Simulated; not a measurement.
Consider the formal exchange of groups at a C–C bond: `CC[CH](F)[AlH2]` + `B[CH2][GeH3]` → `B[CH](C)[GeH3]` + `C[CH](F)[AlH2]`.

Computed with an electronic-structure code on PBE0-D4/def2-TZVP structures; ΔE is electronic, products minus reactants. CCSD(T)/CBS adds triple-zeta CCSD(T) − MP2 to the extrapolated MP2 energy (def2 sets, frozen cores). DFT in def2-TZVPP. B3LYP here is the variant with VWN-RPA as its local correlation; programs differ in this. For Ge outer-core shells are correlated without core-valence functions, which leaves a few kJ/mol of doubt a bond. Scalar relativity is left out up to krypton. Each species was taken in one conformer, which may not be the lowest.

`CC[CH](F)[AlH2]`:

Z-matrix (Å, degrees):
```
C
C 1 1.521
H 1 1.091 2 110.7
H 1 1.092 2 111.3 3 -120.2
H 1 1.094 2 110.8 3 119.6
C 2 1.519 1 113.5 3 -58.4
H 2 1.097 1 110.0 3 -179.1
H 2 1.097 1 109.5 3 64.4
Al 6 1.989 2 114.5 1 -177.4
F 6 1.411 2 108.9 1 59.6
H 6 1.101 2 107.9 1 -54.6
H 9 1.584 6 120.9 2 -114.2
H 9 1.590 6 117.7 2 65.0
```

`B[CH2][GeH3]`:

Cartesian coordinates in Å:
```
B -1.041 0.585 0.945
C -0.603 0.438 -0.510
Ge 1.059 -0.652 -0.349
H -1.728 -0.250 1.462
H -0.632 1.489 1.616
H -0.276 1.347 -1.017
H -1.246 -0.163 -1.156
H 0.742 -2.037 0.234
H 2.092 0.054 0.542
H 1.632 -0.811 -1.765
```

`B[CH](C)[GeH3]`:

```xyz
13

B     0.700    0.854   -1.093
C     0.116    0.571    0.282
C    -1.382    0.655    0.526
Ge    0.726   -1.359    0.186
H     1.880    1.028   -1.227
H     0.005    0.806   -2.069
H     0.708    0.937    1.125
H    -1.943    0.231   -0.310
H    -1.688    1.701    0.622
H    -1.695    0.138    1.436
H     2.037   -1.527    0.965
H     0.940   -1.846   -1.260
H    -0.403   -2.189    0.816
```

`C[CH](F)[AlH2]`:

```xyz
10

C    -0.701    0.893    0.648
C    -0.270    0.112   -0.577
F    -1.394   -0.559   -1.099
Al    1.196   -1.197   -0.261
H    -1.517    1.580    0.406
H    -1.046    0.235    1.451
H     0.136    1.484    1.030
H     0.035    0.831   -1.352
H     0.931   -2.755   -0.366
H     2.631   -0.625    0.118
```

```csv
level,ΔE (kJ/mol),difference from CCSD(T)/CBS
PBE-D4,6.3,-4.0
r2SCAN-D4,10.1,-0.2
PBE0-D4,9.0,-1.3
B3LYP-D4,11.3,1.0
ωB97X-V,13.0,2.7
ωB97M-V,11.0,0.7
B2PLYP,13.1,2.8
PBE,7.9,-2.4
r2SCAN,10.4,0.1
PBE0,10.4,0.1
B3LYP,14.1,3.8
HF/def2-TZVPP,24.1,13.8
MP2/def2-TZVPP,9.9,-0.4
SCS-MP2/def2-TZVPP,12.3,2.0
CCSD/def2-TZVPP,13.4,3.1
CCSD(T)/def2-TZVPP,11.4,1.1
HF/def2-QZVPP,24.2,13.9
MP2/def2-QZVPP,9.3,-1.0
SCS-MP2/def2-QZVPP,12.0,1.7
HF/CBS(def2),24.2,13.9
MP2/CBS(def2),8.8,-1.5
CCSD/CBS(def2),12.3,2.0
CCSD(T)/CBS,10.3,0
```

Largest T1 diagnostic among the species: 0.011.

In def2-TZVPP, CCSD(T) changes the Hartree–Fock value by −12.7 kJ/mol (the triples alone add −2.0 kJ/mol) and MP2 changes it by −14.2 kJ/mol.

CCSD(T)/CBS has its own doubt, a few kJ/mol and more with outer-core shells, so smaller differences from it don't rank the levels.

Wall times of runs on species here (10 to 13 atoms): PBE-D4/def2-TZVPP single point (4 runs), 2.6 to 3.1 s each; B3LYP-D4/def2-TZVPP single point (4 runs), 4.6 to 6 s each; wB97X-V/def2-TZVPP single point (4 runs), 8.5 to 9.5 s each; wB97M-V/def2-TZVPP single point (4 runs), 12 to 15 s each; PBE0-D4/def2-TZVP relaxation (4 runs), 19 to 56 s each; CCSD(T)/def2-TZVPP single point (4 runs), 81 s to 4.3 min each. They ran on 2 to 4 threads of Arm Neoverse V1 or Arm Neoverse V2. The hosts were shared, so the times are rough. The program was a development build.
